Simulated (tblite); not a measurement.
Start geometry of `C#Cc1nn(C)nc1C` from a force field or distance geometry (Å):
```
atom  x, y, z in Å
C1    -1.6316    2.9047   -0.8907
C2    -1.0066    1.9393   -0.6024
C3    -0.2364    0.7791   -0.2374
N4     1.0871    0.8353   -0.3078
N5     1.4070   -0.4186    0.1113
C6     2.7780   -0.8460    0.1680
N7     0.4014   -1.2609    0.3983
C8    -0.6684   -0.4851    0.1905
C9    -2.0430   -0.9974    0.3930
H10   -2.1995    3.7752   -1.1513
H11    2.8787   -1.6073    0.9479
H12    3.4087    0.0113    0.4147
H13    3.0520   -1.2563   -0.7930
H14   -2.5654   -0.3908    1.1384
H15   -2.6191   -0.9416   -0.5409
H16   -2.0505   -2.0319    0.7499
```

Question: What comes out of this run: GFN2-xTB geometry optimisation, gas phase (tblite)?

Answer: 
```
atom  x, y, z in Å
C1    -1.707    2.858   -0.868
C2    -0.999    1.929   -0.591
C3    -0.218    0.811   -0.255
N4     1.115    0.785   -0.286
N5     1.434   -0.423    0.100
C6     2.789   -0.873    0.179
N7     0.414   -1.205    0.383
C8    -0.664   -0.463    0.174
C9    -2.050   -0.945    0.379
H10   -2.310    3.680   -1.113
H11    2.861   -1.628    0.959
H12    3.426   -0.021    0.410
H13    3.104   -1.309   -0.772
H14   -2.558   -0.326    1.118
H15   -2.613   -0.886   -0.552
H16   -2.028   -1.976    0.723
```

The energy falls by 24.0 kJ/mol over 45 L-BFGS steps, the largest force on an atom goes from 3.26 to 0.007 eV/Å, and the atoms move by 0.064 Å rms after alignment. The bond that changes most is N4–N5 (pyridine-type nitrogen to pyrrole-type nitrogen), which shortens by 0.052 Å. Bonds longer at the end by more than 0.005 Å: 4 of 16; shorter: 9. Among the angles that change most is C2–C3–N4, from 119.1° to 124.4°. Rotational constants go from 2880, 1350, 929.9 to 3030, 1329, 934.6 MHz. The orientation of the end geometry is arbitrary; only internal coordinates are fixed.

GFN2-xTB frequencies show an imaginary mode (25i cm⁻¹), so the point is no minimum at that level. 2 starts were optimised and ended at 0.00 and 0.05 kcal/mol (GFN2-xTB); the lowest of these is shown.

The numbers are calculated, not measured.
